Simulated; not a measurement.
Reactions of CH7AlSi (`[CH3][AlH][SiH3]`).

Computed with an electronic-structure code on PBE0-D4/def2-TZVP structures; ΔE is electronic, products minus reactants. CCSD(T)/CBS is the MP2 limit (def2-TZVPP, def2-QZVPP) plus CCSD(T) − MP2 in def2-TZVPP, frozen cores. This one scheme is used for every species. Functionals use def2-TZVPP. For Ge outer-core shells are correlated without core-valence functions, which leaves a few kJ/mol of doubt a bond. Scalar relativity is left out up to krypton. One conformer a species, not always the lowest. Close contacts that the SMILES don't draw, and that count in the energies: H···Al 2.00 Å in `N[SiH2][AlH][S][SiH3]`; H···Al 1.98 Å in `[CH3][AlH][SiH2]S[SiH3]`; H···Al 2.01 Å in `[AlH2][S][AlH][SiH3]`.

```csv
reaction,PBE0-D4 (kJ/mol),HF/CBS(def2) (kJ/mol)
`[CH3][AlH][SiH3]` + `CNB[SiH3]` → `[SiH3]BN[SiH3]` + `[CH3][AlH][CH3]`,-82,-103
`[CH3][AlH][SiH3]` + `O[SiH3]` → `[CH3][AlH][O][SiH3]` + SiH₄,-148,-188
`[CH3][AlH][SiH3]` + HCl → `[CH3][AlH][Cl]` + SiH₄,-160,-192
`[CH3][AlH][SiH3]` + NH₃ → `[NH2][AlH][SiH3]` + CH₄,-103,-114
`[CH3][AlH][SiH3]` + `N[SiH2][AlH][S][SiH3]` → `[CH3][AlH][SiH2]S[SiH3]` + `N[SiH2][AlH2]`,55,55
`[CH3][AlH][SiH3]` + `O[SiH](O)C[SiH2]F` → `[CH3][AlH][CH2][SiH2]F` + `O[SiH](O)[SiH3]`,23,22
`[CH3][AlH][SiH3]` + `F[CH](F)[GeH3]` → `C[C](F)(F)[GeH3]` + `[AlH2][SiH3]`,17,12
`[CH3][AlH][SiH3]` + `N[SiH2][SiH2]F` → `N[SiH2][SiH](F)[SiH3]` + `[CH3][AlH2]`,7,12
`[CH3][AlH][SiH3]` + `NC[S][AlH2]` → `[AlH2][S][AlH][SiH3]` + `CCN`,-156,-140
`[CH3][AlH][SiH3]` + `CNCS` → `CNCS[SiH3]` + `[CH3][AlH2]`,-55,-60
```

Q: Give the CCSD(T)/CBS values in the same order. (Best estimate.)

A: The calculation gave: -99, -166, -171, -108, 54, 21, 14, 8, -153, -60 kJ/mol.

Largest T1 diagnostic: 0.014, for `[SiH3]BN[SiH3]`.

Wall times of runs on species here (2 to 14 atoms): PBE0-D4/def2-TZVPP single point (29 runs), 0.2 to 16 s each on 2 to 4 threads, plus one NVIDIA H100 GPU for one of the runs; PBE0-D4/def2-TZVP vibrational analysis (22 runs), 1.5 s to 4.4 min each on 2 to 4 threads, plus one NVIDIA H100 GPU for one of the runs. They ran on various AMD EPYC, Arm Neoverse and Intel Xeon processors (where recorded). Some hosts and some GPUs were shared with other jobs. The program was a development build.
